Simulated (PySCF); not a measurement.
# How methods differ on the ionisation energy of At(2+)

At(2+) [Xe] 4f14 5d10 6s2 6p3 [6p1/2^2 6p3/2^1, M_J = 3/2] → At(3+) [Xe] 4f14 5d10 6s2 6p2 [6p1/2^2, M_J = 0], as a difference of total energies. All numbers are calculated (PySCF 2.14, the two-component X2C-1e Hamiltonian, in x2c-TZVPall-2c). Correlated levels: [Kr] 4d10 4f14 frozen; the 24 highest virtual spinors dropped. "Screened" scales the spin-orbit matrix elements by Boettger's factors to mimic the two-electron term; Breit and QED terms are absent.

```csv
method,ionisation energy (eV),difference from reference (eV)
GHF (spin-free),28.257,+1.677
GMP2 (spin-free),28.772,+2.192
GHF (screened spin-orbit),25.931,-0.649
GMP2 (screened spin-orbit),26.420,-0.160
```

Reference: 26.58 ± 0.05 eV (semi-empirical (NIST evaluation); NIST Atomic Spectra Database, ionization energies).

The spin-free rows relax to the high-spin LS determinant and lack the spin-orbit shift.

Errors of the correlated levels include the incompleteness of this basis and the frozen core.

The labels give the starting determinants; with spin-orbit coupling the two ends relaxed to ⟨J²⟩ = 3.77, ⟨L²⟩ = 1.43, ⟨S²⟩ = 2.64 and ⟨J²⟩ = 0.00, ⟨L²⟩ = 1.53, ⟨S²⟩ = 1.53.
